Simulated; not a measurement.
Values are calculated unless marked as measured or tabulated.
Rn LXXIV, configuration [Ne] 3s2 3p1. Level of theory: Dirac Kohn-Sham, PBE, spin-unpolarised, spherical densities, point nucleus; open shells are shared between the two j in proportion to 2j + 1 (a radial shooting solver on a logarithmic mesh with Libxc functionals).

Normalised radial functions P(r) = r R(r) (large component), r in bohr:

r	1s1/2	2s1/2
0.001106	2.6052	1.0394
0.001535	3.2412	1.2833
0.002114	3.9564	1.5490
0.002911	4.7401	1.8236
0.004009	5.5350	2.0699
0.005566	6.2540	2.2247
0.007665	6.7052	2.1786
0.01056	6.7205	1.8073
0.01454	6.1402	0.9851
0.02018	4.9030	-0.3669
0.02779	3.2952	-2.0063
0.03827	1.7389	-3.4780
0.0527	0.6583	-4.1132
0.07316	0.1513	-3.4916
0.1007	0.0190	-2.0518
0.1387	0.0010	-0.7567
0.1911	0.0000	-0.1502
0.2652	0.0000	-0.0120
0.3653	0.0000	-0.0003
0.503	0.0000	0.0000

1s1/2: eigenvalue -105301 eV, 0 radial nodes, <r> = 0.0150 bohr, 90 % of the charge inside 0.0276 bohr. 2s1/2: eigenvalue -24411 eV, 1 radial node at r = 0.0187 bohr, <r> = 0.0617 bohr, 90 % of the charge inside 0.0970 bohr.

Cost: the calculation behind this took 0.08 s (wall time) on one thread (processor not recorded).
